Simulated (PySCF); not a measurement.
Rn: ionisation energy

Rn [Rn] (1S) → Rn⁺ [Xe] 4f14 5d10 6s2 6p5 (2P), as a difference of total energies. All numbers are calculated (PySCF 2.14, a scalar-relativistic core potential, in aug-cc-pV5Z-PP with ECP60MDF (8s8p6d4f3g2h, 139 functions)). Correlated levels: valence: 5s2 5p6 5d10 frozen. The calculations carry no spin-orbit coupling.

| method | ionisation energy (eV) |
| --- | --- |
| UHF | 10.744 |
| LDA | 11.914 |
| PBE | 11.608 |
| PBE0 | 11.661 |
| r2SCAN | 11.660 |
| M06 | 11.308 |
| BP86 | 11.750 |
| BLYP | 11.508 |
| MP2 (valence) | 11.684 |
| SCS-MP2 (valence) | 11.649 |

Question: How much does correlation contribute at MP2 (valence)?

Answer: 11.684 − (10.744) = 0.940 eV, measured against UHF.

The reference lies between the lowest fine-structure levels, while these numbers refer to the centres of the terms.

For comparison: 10.748 eV (measured; NIST Atomic Spectra Database, ionization energies).
